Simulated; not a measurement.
Program: an electronic-structure code.

input.yaml

```yaml
crystal:
  periodic: [false, false, false]
  atoms:
    - { symbol: C, position_ang: [-1.338183, 1.525494, -0.662355] }
    - { symbol: C, position_ang: [-0.436769, 0.984742, 0.217336] }
    - { symbol: B, position_ang: [0.173158, -0.364229, -0.066235] }
    - { symbol: Si, position_ang: [1.445784, -1.623766, 0.738722] }
    - { symbol: H, position_ang: [-1.636479, 0.996121, -1.583434] }
    - { symbol: H, position_ang: [-1.805723, 2.510327, -0.486057] }
    - { symbol: H, position_ang: [-0.179246, 1.561556, 1.122027] }
    - { symbol: H, position_ang: [-0.097834, -1.034048, -1.075729] }
    - { symbol: H, position_ang: [2.873556, -1.723694, 0.286648] }
    - { symbol: H, position_ang: [1.001738, -2.832494, 1.509066] }
total_charge: 1
basis:
  gaussian: { orbitals: def2-SVP }
hamiltonian:
  xc: pbe
  dispersion: d4
neb:
  order_check: false
  images: 5
  f_tol: 0.05
  max_iterations: 8
  initial_path: idpp
  final_atoms:
    - { symbol: H, position_ang: [2.86581843, -1.73272183, 0.25656419] }
    - { symbol: H, position_ang: [1.00820985, -2.83228591, 1.50877763] }
    - { symbol: H, position_ang: [-0.0983139, -1.04165618, -1.05221821] }
    - { symbol: H, position_ang: [-0.18082945, 1.5747348, 1.12107589] }
    - { symbol: H, position_ang: [-1.80485105, 2.51161645, -0.49834755] }
    - { symbol: H, position_ang: [-1.63578133, 0.98705452, -1.5814605] }
    - { symbol: Si, position_ang: [1.44909449, -1.62234314, 0.7384834] }
    - { symbol: B, position_ang: [0.17351553, -0.35945766, -0.0495494] }
    - { symbol: C, position_ang: [-0.43841196, 0.99059641, 0.22118367] }
    - { symbol: C, position_ang: [-1.33844862, 1.52447153, -0.66452011] }
```

Launched with:

```bash
$ dft run input.yaml --threads 1 --pin off --max-ram 2048MiB --backend cpu --events-out ev --progress --plain --runs-dir out
```

Question: Does this input run?

Answer: The input was rejected before any iteration.

```
Error: 8 input errors — fix all and re-run
  1. invalid value for `neb.final_atoms`: atom 0 is H but atom 0 of crystal.atoms is C — the final endpoint must list the same atoms in the same order
  2. invalid value for `neb.final_atoms`: atom 1 is H but atom 1 of crystal.atoms is C — the final endpoint must list the same atoms in the same order
  3. invalid value for `neb.final_atoms`: atom 2 is H but atom 2 of crystal.atoms is B — the final endpoint must list the same atoms in the same order
  4. invalid value for `neb.final_atoms`: atom 3 is H but atom 3 of crystal.atoms is Si — the final endpoint must list the same atoms in the same order
  5. invalid value for `neb.final_atoms`: atom 6 is Si but atom 6 of crystal.atoms is H — the final endpoint must list the same atoms in the same order
  6. invalid value for `neb.final_atoms`: atom 7 is B but atom 7 of crystal.atoms is H — the final endpoint must list the same atoms in the same order
  7. invalid value for `neb.final_atoms`: atom 8 is C but atom 8 of crystal.atoms is H — the final endpoint must list the same atoms in the same order
  8. invalid value for `neb.final_atoms`: atom 9 is C but atom 9 of crystal.atoms is H — the final endpoint must list the same atoms in the same order
```

Cost: the PBE-D4/def2-SVP path search behind this (10 atoms in its input) lasted 0.03 s of wall time on one thread of Intel Xeon Platinum 8375C (Ice Lake). The host was shared, and the program was a development build.
